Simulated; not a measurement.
Initial-state core-level shifts of neutral astatine when its valence configuration changes from [Hg] 6p5. All-electron calculation, Dirac Kohn-Sham, PBE, spin-unpolarised, spherical densities, finite nucleus; open shells fill j = l - 1/2 first; Fermi nuclear charge, rms radius 5.5391 fm. Program: a radial shooting solver on a logarithmic mesh with Libxc functionals. Shifts are changes of the shell-averaged eigenvalues in eV (positive: less bound); the change of the density at the nucleus, which sets a Mossbauer isomer shift, is in e/bohr^3, on a base of 3.503e+06.

[Xe] 4f14 5d10 6s1 6p6: 3p -1.946; 4s -1.947; 5s -1.912; 5p -1.888; density at nucleus -445.5
[Xe] 4f13 5d10 6s2 6p6: 3p -26.783; 4s -23.054; 5s -11.149; 5p -9.512; density at nucleus +438.8
[Xe] 4f14 5d9 6s2 6p6: 3p -6.856; 4s -6.695; 5s -6.046; 5p -5.659; density at nucleus +127.1
[Xe] 4f13.5 5d10 6s2 6p5.5: 3p -13.280; 4s -11.463; 5s -5.561; 5p -4.743; density at nucleus +217.4
[Xe] 4f14 5d9.5 6s2 6p5.5: 3p -3.418; 4s -3.341; 5s -3.028; 5p -2.838; density at nucleus +63.2

Run times: 6 timed runs behind this took 0.24 s of wall time each, on one thread (processor not recorded).
